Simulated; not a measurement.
Reactions of `CC[SiH]1[AlH][SiH2]1`.

Calculated with an electronic-structure code (gas phase, PBE0-D4/def2-TZVP geometries, no zero-point term in ΔE). CCSD(T)/CBS adds triple-zeta CCSD(T) − MP2 to the extrapolated MP2 energy (def2 sets, frozen cores). This one scheme is used for every species, atoms too. No spin–orbit coupling; open shells (•) take unrestricted orbitals. Spin–orbit coupling would lower the free atoms: a little for Al, C, Si. Each species was taken in one conformer, which may not be the lowest. Close contacts that the SMILES don't draw, and that count in the energies: H···Al 1.93 Å in `F[SiH]1[AlH][SiH2]1`.

**Question.** Order these by ΔE at CCSD(T)/CBS, lowest first. (An estimate is asked.)
A. `CC[SiH]1[AlH][SiH2]1` → `C[SiH2][SiH]1[CH2][AlH]1`
B. `CC[SiH]1[AlH][SiH2]1` → Al• + 2 C• + 9 H• + 2 Si•
C. `CC[SiH]1[AlH][SiH2]1` + `[NH]1[AlH][SiH2]1` → `C[N]1[AlH][SiH2]1` + `C[SiH]1[AlH][SiH2]1`
D. `CC[SiH]1[AlH][SiH2]1` + `C=CF` → `F[SiH]1[AlH][SiH2]1` + `C=CCC`
E. `CC[SiH]1[AlH][SiH2]1` + H₂ → `C[SiH]1[AlH][SiH2]1` + CH₄
F. `CC[SiH]1[AlH][SiH2]1` + `C[SiH2]C` → `C[SiH]1[AlH][SiH2]1` + `CC[SiH2]C`
G. `CC[SiH]1[AlH][SiH2]1` + `C=CNCF` → `FC[SiH]1[AlH][SiH2]1` + `C=CNCC`

**Answer.** D (-1.89 eV), E (-0.79 eV), A (-0.20 eV), F (+0.03 eV), C (+0.25 eV), G (+0.51 eV), B (+47.12 eV).

Largest T1 diagnostic: 0.018, for Al•.

Wall times of runs on species here: PBE0-D4/def2-TZVP vibrational analysis (12 runs), 0.15 s to 7.6 min each. They ran on 2 to 4 threads of various Arm Neoverse and Intel Xeon processors (where recorded). Some shared hosts; development build.
